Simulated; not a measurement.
Nudged elastic band run: CH$_{5}$As

input.yaml

```yaml
crystal:
  periodic: [false, false, false]
  atoms:
    - { symbol: C, position_ang: [-0.062207, -0.758128, -0.257072] }
    - { symbol: As, position_ang: [0.729377, 0.818608, 0.671555] }
    - { symbol: H, position_ang: [-0.250469, -1.544124, 0.486454] }
    - { symbol: H, position_ang: [0.66722, -1.138388, -0.984631] }
    - { symbol: H, position_ang: [-0.998262, -0.516718, -0.774578] }
    - { symbol: H, position_ang: [-0.57945, 1.28474, 1.315012] }
    - { symbol: H, position_ang: [0.554991, 1.78601, -0.50234] }
basis:
  gaussian: { orbitals: def2-SVPD }
hamiltonian:
  xc: b3lyp
  dispersion: d4
neb:
  order_check: false
  images: 5
  f_tol: 0.05
  max_iterations: 60
  optimiser: fire
  climbing: immediate
  final_atoms:
    - { symbol: C, position_ang: [-0.19036693, -0.72605258, -0.28177238] }
    - { symbol: As, position_ang: [-0.43396452, 1.10339578, 0.47340634] }
    - { symbol: H, position_ang: [-0.54016613, -1.45538874, 0.46138273] }
    - { symbol: H, position_ang: [0.854738, -0.9419658, -0.53426515] }
    - { symbol: H, position_ang: [-0.81122184, -0.82453836, -1.18255203] }
    - { symbol: H, position_ang: [0.67043765, 0.97442502, 1.52525876] }
    - { symbol: H, position_ang: [0.51174376, 1.80212468, -0.50705827] }
  initial_path:
    images:
      - { positions_ang: [[-0.062207, -0.758128, -0.257072], [0.729377, 0.818608, 0.671555], [-0.250469, -1.544124, 0.486454], [0.66722, -1.138388, -0.984631], [-0.998262, -0.516718, -0.774578], [-0.57945, 1.28474, 1.315012], [0.554991, 1.78601, -0.50234]] }
      - { positions_ang: [[-0.07160153, -0.7390038, -0.25432251], [0.56559476, 0.91903036, 0.59570254], [-0.25463358, -1.49538968, 0.5090841], [0.69374784, -1.07817134, -0.97143314], [-1.03053537, -0.56344987, -0.80046948], [-0.56277898, 1.16239318, 1.47451011], [0.72140686, 1.72659115, -0.59867164]] }
      - { positions_ang: [[-0.08099606, -0.71987961, -0.25157302], [0.40181252, 1.01945271, 0.51985009], [-0.25879816, -1.44665536, 0.5317142], [0.72027568, -1.01795468, -0.95823528], [-1.06280873, -0.61018174, -0.82636095], [-0.54610796, 1.04004637, 1.63400823], [0.88782272, 1.66717231, -0.69500327]] }
      - { positions_ang: [[-0.09039059, -0.70075541, -0.24882352], [0.23803028, 1.11987507, 0.44399763], [-0.26296275, -1.39792104, 0.55434431], [0.74680351, -0.95773802, -0.94503742], [-1.0950821, -0.65691361, -0.85225243], [-0.52943694, 0.91769955, 1.79350634], [1.05423858, 1.60775346, -0.79133491]] }
      - { positions_ang: [[-0.12371604, -0.7091878, -0.25980647], [0.01403202, 1.11438197, 0.45380053], [-0.35536387, -1.41707694, 0.52335711], [0.78278168, -0.95248061, -0.80811333], [-1.00046201, -0.71278853, -0.9623523], [-0.12947875, 0.93660804, 1.70409048], [0.87340698, 1.67254387, -0.69657603]] }
      - { positions_ang: [[-0.15704148, -0.71762019, -0.27078943], [-0.20996625, 1.10888888, 0.46360343], [-0.447765, -1.43623284, 0.49236992], [0.81875984, -0.94722321, -0.67118924], [-0.90584193, -0.76866345, -1.07245216], [0.27047945, 0.95551653, 1.61467462], [0.69257537, 1.73733428, -0.60181715]] }
      - { positions_ang: [[-0.19036693, -0.72605258, -0.28177238], [-0.43396452, 1.10339578, 0.47340634], [-0.54016613, -1.45538874, 0.46138273], [0.854738, -0.9419658, -0.53426515], [-0.81122184, -0.82453836, -1.18255203], [0.67043765, 0.97442502, 1.52525876], [0.51174376, 1.80212468, -0.50705827]] }
```

Launched with:

```bash
$ dft run input.yaml --threads 2 --pin off --max-ram 3072MiB --backend cpu --events-out ev --progress --plain --runs-dir out
```

Output, in part (warnings, iteration lines, the closing report on the highest movable image, with atoms numbered from 0):

```
NEB end point (image 0): max|allowed force component| = 6.846e-3 eV/Å (the criterion of neb.relax_end_points is 1.000e-2)
NEB end point (image 6): max|allowed force component| = 1.427e-2 eV/Å (the criterion of neb.relax_end_points is 1.000e-2)
NEB iter   1: max|band force component| = 9.482e0 eV/Å  barrier→ = 3.1954 eV  barrier← = 3.1946 eV  CI = image 3  Δτ_max = 0.1400 Å  (166 SCF iters)
NEB iter   2: max|band force component| = 2.951e0 eV/Å  barrier→ = 2.9327 eV  barrier← = 2.9318 eV  CI = image 3  Δτ_max = 0.0444 Å  (140 SCF iters)
NEB iter   3: max|band force component| = 1.581e0 eV/Å  barrier→ = 2.7706 eV  barrier← = 2.7697 eV  CI = image 3  Δτ_max = 0.0628 Å  (129 SCF iters)
NEB iter   4: max|band force component| = 1.471e0 eV/Å  barrier→ = 2.5465 eV  barrier← = 2.5457 eV  CI = image 3  Δτ_max = 0.0806 Å  (132 SCF iters)
NEB iter   5: max|band force component| = 1.802e0 eV/Å  barrier→ = 2.3473 eV  barrier← = 2.3465 eV  CI = image 3  Δτ_max = 0.0279 Å  (129 SCF iters)
NEB iter   6: max|band force component| = 1.509e0 eV/Å  barrier→ = 2.2891 eV  barrier← = 2.2882 eV  CI = image 3  Δτ_max = 0.0501 Å  (125 SCF iters)
NEB iter   7: max|band force component| = 9.561e-1 eV/Å  barrier→ = 2.2089 eV  barrier← = 2.2081 eV  CI = image 3  Δτ_max = 0.0644 Å  (125 SCF iters)
NEB iter   8: max|band force component| = 9.380e-1 eV/Å  barrier→ = 2.1160 eV  barrier← = 2.1152 eV  CI = image 3  Δτ_max = 0.0703 Å  (124 SCF iters)
NEB iter   9: max|band force component| = 1.073e0 eV/Å  barrier→ = 2.0141 eV  barrier← = 2.0132 eV  CI = image 3  Δτ_max = 0.0734 Å  (123 SCF iters)
NEB iter  10: max|band force component| = 8.293e-1 eV/Å  barrier→ = 1.9321 eV  barrier← = 1.9313 eV  CI = image 3  Δτ_max = 0.0759 Å  (120 SCF iters)
NEB iter  11: max|band force component| = 8.017e-1 eV/Å  barrier→ = 1.8839 eV  barrier← = 1.8831 eV  CI = image 3  Δτ_max = 0.0146 Å  (122 SCF iters)
NEB iter  12: max|band force component| = 4.568e-1 eV/Å  barrier→ = 1.8759 eV  barrier← = 1.8750 eV  CI = image 3  Δτ_max = 0.0194 Å  (123 SCF iters)
NEB iter  13: max|band force component| = 4.527e-1 eV/Å  barrier→ = 1.8716 eV  barrier← = 1.8708 eV  CI = image 3  Δτ_max = 0.0071 Å  (123 SCF iters)
NEB iter  14: max|band force component| = 3.869e-1 eV/Å  barrier→ = 1.8696 eV  barrier← = 1.8688 eV  CI = image 3  Δτ_max = 0.0134 Å  (120 SCF iters)
NEB iter  15: max|band force component| = 3.299e-1 eV/Å  barrier→ = 1.8676 eV  barrier← = 1.8668 eV  CI = image 3  Δτ_max = 0.0185 Å  (120 SCF iters)
NEB iter  16: max|band force component| = 3.770e-1 eV/Å  barrier→ = 1.8656 eV  barrier← = 1.8648 eV  CI = image 3  Δτ_max = 0.0219 Å  (121 SCF iters)
NEB iter  17: max|band force component| = 2.216e-1 eV/Å  barrier→ = 1.8629 eV  barrier← = 1.8621 eV  CI = image 3  Δτ_max = 0.0234 Å  (122 SCF iters)
NEB iter  18: max|band force component| = 1.383e-1 eV/Å  barrier→ = 1.8609 eV  barrier← = 1.8601 eV  CI = image 3  Δτ_max = 0.0023 Å  (125 SCF iters)
NEB iter  19: max|band force component| = 9.298e-2 eV/Å  barrier→ = 1.8606 eV  barrier← = 1.8597 eV  CI = image 3  Δτ_max = 0.0036 Å  (102 SCF iters)
NEB iter  20: max|band force component| = 1.084e-1 eV/Å  barrier→ = 1.8603 eV  barrier← = 1.8595 eV  CI = image 3  Δτ_max = 0.0044 Å  (107 SCF iters)
NEB iter  21: max|band force component| = 1.311e-1 eV/Å  barrier→ = 1.8600 eV  barrier← = 1.8591 eV  CI = image 3  Δτ_max = 0.0051 Å  (110 SCF iters)
NEB iter  22: max|band force component| = 7.794e-2 eV/Å  barrier→ = 1.8595 eV  barrier← = 1.8587 eV  CI = image 3  Δτ_max = 0.0013 Å  (109 SCF iters)
NEB iter  23: max|band force component| = 5.660e-2 eV/Å  barrier→ = 1.8595 eV  barrier← = 1.8586 eV  CI = image 3  Δτ_max = 0.0019 Å  (94 SCF iters)
NEB iter  24: max|band force component| = 3.876e-2 eV/Å  barrier→ = 1.8594 eV  barrier← = 1.8585 eV  CI = image 3  Δτ_max = 0.0000 Å  (216 SCF iters)
Total energy: -61951.03176867 eV, -2276.6584255810 hartree
Atom 0 at    -0.173256    -0.814022    -0.344266 Å, force     0.000001     0.002552    -0.005777 eV/Å
Atom 1 at     0.194840     0.953884     0.378909 Å, force    -0.007005    -0.001361    -0.010686 eV/Å
Atom 2 at    -0.275884    -1.506374     0.500647 Å, force    -0.001649    -0.002391    -0.004005 eV/Å
Atom 3 at     0.694392    -1.124481    -0.939297 Å, force    -0.011917    -0.021754    -0.003873 eV/Å
Atom 4 at    -1.081553    -0.831605    -0.958057 Å, force     0.006378    -0.015489     0.005271 eV/Å
Atom 5 at    -0.273205     1.328121     1.729807 Å, force     0.012826     0.012450    -0.010392 eV/Å
Atom 6 at     0.975866     1.926478    -0.413343 Å, force     0.001365     0.025992     0.029463 eV/Å
Dipole moment:    -0.031390    -0.197320    -0.072842 e Å
```

The forces met the threshold. Neighbouring images differ by up to 1.6 eV, so the band resolves the path poorly. Another band between the same ends (5 images) ends at a top of the same energy, where a vibrational analysis finds 2 clearly imaginary modes.

Final band (atoms are numbered from 1 in the order of the input):

```tsv
image	path coordinate (Å)	energy (kcal/mol)	height of As2 over the plane of its neighbours (Å)
0	0.00	0.0	-0.88
1	0.37	3.8	-0.73
2	0.75	22.2	-0.41
3	1.13	42.9	0.01
4	1.75	7.0	0.68
5	2.37	0.8	0.87
6	3.00	0.0	0.88
```

The run took 3.5 min on 2 threads of Arm Neoverse V1 (shared host), peak memory 0.2 GiB.
